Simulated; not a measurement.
Input (PBE0/6-31G*):

Input:
```yaml
crystal:
  periodic: [false, false, false]
  atoms:
    - {symbol: C, position_ang: [-1.46523764, 0.04344987, 0.04013748]}
    - {symbol: C, position_ang: [-0.26350574, -0.33010884, -0.82828837]}
    - {symbol: C, position_ang: [1.20378883, -0.08069761, -0.17504791]}
    - {symbol: O, position_ang: [1.12284956, 0.36612426, 0.97614474]}
    - {symbol: H, position_ang: [-1.42073719, -0.49320804, 0.99222753]}
    - {symbol: H, position_ang: [-1.43221667, 1.10697227, 0.29437767]}
    - {symbol: H, position_ang: [-2.43248839, -0.16760452, -0.43274858]}
    - {symbol: H, position_ang: [-0.26435466, 0.22290252, -1.77811960]}
    - {symbol: H, position_ang: [-0.28327234, -1.39391692, -1.10570224]}
basis:
  gaussian:
    orbitals: 6-31G*
hamiltonian:
  xc: {name: PBE0}
total_charge: -1
```

End of the output:

```
integrals: 0.02 GiB planned
885 factors; their error is unknown
mean field: 0.20 GiB planned
mean field evaluation 1: about -5229.6871 eV, gradient 2.5e1 eV
mean field evaluation 2: about -5229.5332 eV, gradient 2.8e1 eV
mean field evaluation 4: about -5231.0831 eV, gradient 2.3e0 eV
mean field evaluation 8: about -5231.0969 eV, gradient 1.8e-2 eV
mean field evaluation 16: about -5231.0652 eV, gradient 6.0e-5 eV
mean field -5231.06515401 eV, -192.2380986666 hartree, gradient 6.0e-5 eV, S^2 0.000000; 0 other end points of the search recorded, 0 dependent functions left out
reference -5231.06516964 eV, -192.2380992408 hartree; 16, 16 occupied and 54, 54 virtual orbitals, 885 factors
Total energy: -5231.06516964 eV, -192.2380992408 hartree
```

It need not be the lowest isomer of its formula. Whether it binds its extra electron was not tested at this geometry.
